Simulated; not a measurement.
The nitrogen ion N2+, 5 electrons, occupied as [He] 2s1.5 2p1.5 (fractional occupations, a model configuration).

Calculated with a radial shooting solver on a logarithmic mesh with Libxc functionals: non-relativistic Kohn-Sham, PBE, spin-polarised, spherical densities, point nucleus; open shells are filled with parallel spins first.

Energy parts (eV):
| part | energy |
|---|---|
| total | -1435.028 |
| kinetic | 1432.202 |
| electron-nucleus | -3211.264 |
| Hartree | 501.595 |
| exchange-correlation | -157.561 |

Orbitals (lengths in bohr, moments of r in powers of bohr):
orbital  occ.  eigenvalue (eV)  <1/r>    <r^2>
1s up       1        -423.5109  6.634  0.07145
1s down     1        -421.8659  6.644  0.07108
2s up       1         -50.7885  1.247    1.596
2s down   0.5         -45.6994  1.216    1.694
2p up     1.5         -39.1257  1.151    1.563
2p down     0         -34.2430  1.124    1.702

The highest occupied level is 2p up at -39.126 eV. The spin density at the nucleus is 3.279 e/bohr^3 (1s -0.256, 2s 3.535), a Fermi contact field of 172 T. Virial ratio -V/T = 2.00197.

Run time: the run behind this took 0.09 s of wall time on one thread (processor not recorded).
